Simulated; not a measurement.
Results of a calculation; reference values are marked as such.
All-electron atom: Sc4+ in [Ne] 3s2 3p4.5 3d0.5 (fractional occupations, a model configuration).

Level of theory: scalar-relativistic Kohn-Sham, exchange-only r2SCAN, spin-polarised, spherical densities, finite nucleus; open shells are filled with parallel spins first; meta-GGA in the generalised Kohn-Sham scheme; Fermi nuclear charge, rms radius 3.5459 fm (a radial shooting solver on a logarithmic mesh with Libxc functionals).

Energy parts (eV):
part                  energy
total             -20643.131
kinetic            20821.071
electron-nucleus  -48149.604
Hartree             7686.957
exchange           -1001.556

Orbitals (lengths in bohr, moments of r in powers of bohr; r(max) is where P^2 peaks):
| orbital | occ. | eigenvalue (eV) | r(max) |
|---|---|---|---|
| 1s up | 1 | -4475.319 | 0.04781 |
| 1s down | 1 | -4474.515 | 0.04781 |
| 2s up | 1 | -538.1007 | 0.2829 |
| 2s down | 1 | -537.4190 | 0.2830 |
| 2p up | 3 | -449.6696 | 0.2321 |
| 2p down | 3 | -448.5947 | 0.2324 |
| 3s up | 1 | -109.0736 | 0.9092 |
| 3s down | 1 | -104.3992 | 0.9125 |
| 3p up | 3 | -85.4195 | 0.9390 |
| 3p down | 1.5 | -80.8932 | 0.9441 |
| 3d up | 0.5 | -49.8221 | 0.9502 |
| 3d down | 0 | -45.7130 | 0.9565 |
| 4s up | 0 | -33.8065 | 2.371 |
| 4p up | 0 | -27.8649 | 2.644 |

The highest occupied level is 3d up at -49.822 eV. The electron density at the nucleus is 7294 e/bohr^3 (large components only).

The calculation behind this took 0.11 s on one thread (processor not recorded).
